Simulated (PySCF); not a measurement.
Insertion of a divalent centre (a silylene, a carbene or their kin)

Start structure (CH₅ClOSi, singlet), relaxed at PBE0-D4/def2-TZVP:

Si1  (-1.262, -0.759, -1.290)
Cl2  (0.693, -1.155, -2.089)
H3  (-0.509, 1.467, -0.523)
O4  (-0.611, 0.643, -0.032)
C5  (0.515, 0.436, 0.844)
H6  (-1.128, -1.723, -0.116)
H7  (1.422, 0.283, 0.260)
H8  (0.286, -0.463, 1.410)
H9  (0.607, 1.294, 1.510)
(Å)

The step: SiHCl ([SiH][Cl]) + CH₄O ([CH3][OH]) → CH₅ClOSi ([CH3][O][SiH2][Cl]); bonds formed: Si1–H3; dative contacts that become bonds: Si1–O4; bonds broken: H3–O4. PySCF 2.14 with density fitting (its default auxiliary sets; JK sets also for MP2 and CCSD(T)); basis: def2-TZVPP and def2-QZVPP; cores frozen in the correlated methods. Extrapolation: Hartree–Fock as exp(−7.88 √X), correlation as X^−2.97. Energies below are by CCSD(T) at an estimated basis limit (MP2 extrapolated from triple and quadruple zeta, plus CCSD(T) − MP2 in triple zeta).

(1) What are the electronic barrier and the energy of the step, from the start structure to the end structure? (An estimate is asked for; the value comes from the calculation.)

No T1 diagnostic of these runs exceeds 0.014. The restricted Hartree–Fock reference is unstable towards an unrestricted one at one or more of these structures.

## Answers

(1) By the calculation: Barrier 28.05 kcal/mol; step energy -52.20 kcal/mol (downhill); reverse barrier, their difference, 80.25 kcal/mol. Barrier and step energy count from the start structure, the reverse barrier from the end structure.

The saddle point: One imaginary mode of 1549i cm⁻¹.
```json
{"pair": "Si1–H3", "start (Å)": "2.47", "saddle (Å)": "1.64", "end (Å)": "1.48"}
{"pair": "Si1–O4", "start (Å)": "1.99", "saddle (Å)": "1.83", "end (Å)": "1.63"}
{"pair": "H3–O4", "start (Å)": "0.96", "saddle (Å)": "1.26", "end (Å)": "2.57"}
```

Zero-point energy (harmonic, PBE0-D4): ZPE is 39.91 kcal/mol at the start and 36.00 kcal/mol at the saddle, so the barrier goes from 28.05 to 24.14 kcal/mol.

First-order rate constant out of the start structure at 898 K by transition-state theory, with harmonic vibrational free energies alone and no tunnelling: ΔA‡ = 24.66 kcal/mol, so k = (kB T/h) exp(−ΔA‡/kB T) ≈ 10^7 s⁻¹ (an order of magnitude at best: rotation, the number of equivalent paths and anharmonicity are left out).

Losses and insertions of silylenes and their heavier kin drive the gas-phase chemistry of silicon and germanium vapour deposition.

Labels in which every atom is bracketed show which atoms are joined, not bond orders.

For scale, one of the runs: CCSD(T)/def2-TZVPP, 216 basis functions, launched by `OMP_NUM_THREADS=4 python run.py`. Time: 2.5 min of wall clock on 4 CPU threads of an AMD EPYC 9R45; the host was shared. Peak host memory: 3.2 GiB.
